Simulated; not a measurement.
Species: Ir II. Configuration: [Xe] 4f14 5d7 6s1. Calculated with a radial shooting solver on a logarithmic mesh with Libxc functionals: scalar-relativistic Kohn-Sham, PW91, spin-polarised, spherical densities, finite nucleus; open shells are filled with parallel spins first (spin-orbit coupling, left out, can overturn this in heavy ions); Fermi nuclear charge, rms radius 5.4032 fm.

Normalised radial functions P(r) = r R(r), r in bohr:

```
   r/bohr * 6s up (the largest magnitude, 0.711, reaches the edge; | marks zero)
 0.001032                             |*
 0.001628                             |*
 0.002548                             | *
  0.00402                             | *
 0.006342                             |  *
  0.01001                             | *
  0.01566                             |*
  0.02471                            *|
  0.03899                         *   |
  0.06151                          *  |
  0.09627                             | *
   0.1519                             |     *
   0.2397                          *  |
   0.3781                      *      |
   0.5918                             |       *
   0.9337                             |         *
    1.473                *            |
    2.324  *                          |
    3.638             *               |
     5.74                         *   |
    9.056                             *
```

6s up: eigenvalue -14.399 eV, 5 radial nodes at r = 0.0206, 0.0824, 0.213, 0.485, 1.17 bohr, <r> = 2.66 bohr, 90 % of the charge inside 3.89 bohr.

Run time: the run behind this took 0.32 s of wall time on one thread (processor not recorded).
